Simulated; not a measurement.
Coherent X-ray form factor from a spherical all-electron density. All-electron calculation, Dirac Kohn-Sham, BLYP, spin-unpolarised, spherical densities, finite nucleus; Fermi nuclear charge, rms radius of each element as measured or else 0.836 A^(1/3) + 0.57 fm. Program: a radial shooting solver on a logarithmic mesh with Libxc functionals.

sin(theta)/lambda (1/angstrom)  f0 (electrons)
0.05                                    86.177
0.1                                     82.275
0.15                                    77.999
0.2                                     73.728
0.25                                    69.590
0.3                                     65.713
0.4                                     58.874
0.5                                     53.027
0.6                                     47.931
0.8                                     39.658
1                                       33.397
1.25                                    27.309
1.5                                     22.577
2                                       16.645

The species is in the configuration that NIST lists as its ground one. Which atom or ion scatters so?

Answer. Neutral radium, [Rn] 7s2. Extrapolating in s^2 from the first two rows gives f0(0) = 87.5, near the electron count 88; among species with that count, the fall with angle is slower the higher Z, and the table is that of Z = 88; from so few rows the species is fixed only to a neighbour or two.

Cost: the calculation behind this took 0.18 s of wall time on one thread (processor not recorded).
